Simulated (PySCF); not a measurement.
## C₆ coefficients of unlike pairs at PW91

Calculated with PySCF 2.14 from the dipole response of each species, C₆(A,B) = (3/π) ∫ α_A(iu) α_B(iu) du, in atomic units, from isotropic polarisabilities. For ions this is the dispersion term alone; charge-induced terms of lower order in 1/R come first.

```tsv
species	configuration	basis	relativity	α (bohr³)	C₆ (like pair)
Nb³⁺	[Kr] 4d2 (3F)	aug-cc-pwCVTZ-PP with ECP28MDF (8s8p7d4f3g)	core potential	6.098	26.19
Kr	[Kr] (1S)	aug-cc-pwCVTZ-PP with ECP10MDF (8s7p6d4f1g)	core potential	17.79	140.3
Rn	[Rn] (1S)	def2-TZVPPD with the def2 core potential (60 electrons) (7s6p4d2f)	core potential	35.38	435.8
Br³⁺	[Ar] 3d10 4s2 4p2 (3P)	aug-cc-pwCVTZ-PP with ECP10MDF (8s7p6d4f1g)	core potential	6.018	22.89
```

(1) Estimate C₆ for Rn with Kr.

No spin-orbit coupling is included.

The other pairs:

| pair | C₆ |
| --- | --- |
| Br³⁺, Kr | 55.92 |
| Br³⁺, Rn | 96.80 |
| Kr, Nb³⁺ | 58.77 |
| Rn, Nb³⁺ | 101.3 |
| Br³⁺, Nb³⁺ | 24.35 |

Answers

(1) The integral gives 246.1. The combination rule 2 C_A C_B / (C_A α_B/α_A + C_B α_A/α_B) gives 245.5 and the geometric mean 247.3.
